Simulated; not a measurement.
Program: an electronic-structure code. Geometries: PBE0-D4/def2-TZVP. ΔE: electronic, gas phase. CCSD(T)/CBS is the MP2 limit (def2-TZVPP, def2-QZVPP) plus CCSD(T) − MP2 in def2-TZVPP, frozen cores. This one scheme is used for every species. DFT in def2-TZVPP. For Ga outer-core shells are correlated without core-valence functions, which leaves a few kJ/mol of doubt a bond. Scalar relativity is left out up to krypton. One conformer a species, not always the lowest.

Consider the ligand exchange at a Ga–C bond: `C=C[CH2][GaH][Cl]` + CH₃SH → `C[S][GaH][Cl]` + propene.

| level | ΔE (kJ/mol) | difference from CCSD(T)/CBS |
| --- | --- | --- |
| BHLYP-D4 | -105.0 | -5.9 |
| ωB97X-V | -100.4 | -1.3 |
| PBE | -100.9 | -1.8 |
| revPBE | -100.3 | -1.2 |
| PBE0 | -102.2 | -3.1 |
| r2SCANh | -103.5 | -4.4 |
| CCSD(T)/def2-SVP | -106.2 | -7.1 |
| HF/def2-TZVPP | -109.2 | -10.1 |
| CCSD/def2-TZVPP | -97.8 | 1.3 |
| MP2/def2-QZVPP | -97.9 | 1.2 |
| CCSD(T)/CBS | -99.1 | 0 |

Largest T1 diagnostic among the species: 0.012.

At CCSD(T), def2-SVP lies −7.1 kJ/mol from the extrapolated value and def2-TZVPP +1.4 kJ/mol. Leaving LDA and LC-ωPBE aside and taking each functional with its dispersion term where it has one, the values, not all of them listed here, spread over 7.8 kJ/mol, from B97M-V to revPBE-D4.

CCSD(T)/CBS has its own doubt, a few kJ/mol and more with outer-core shells, so smaller differences from it don't rank the levels.

Wall-clock times of runs on species here (6 to 11 atoms): revPBE-D4/def2-TZVPP single point (4 runs), 0.3 to 2.9 s each; PBE0-D4/def2-TZVP vibrational analysis (4 runs), 7.5 s to 3.9 min each. They ran on 2 to 4 threads of Arm Neoverse V1 or Intel Xeon 6975P-C (where recorded). Some hosts were shared, so the times are rough. The program was a development build.
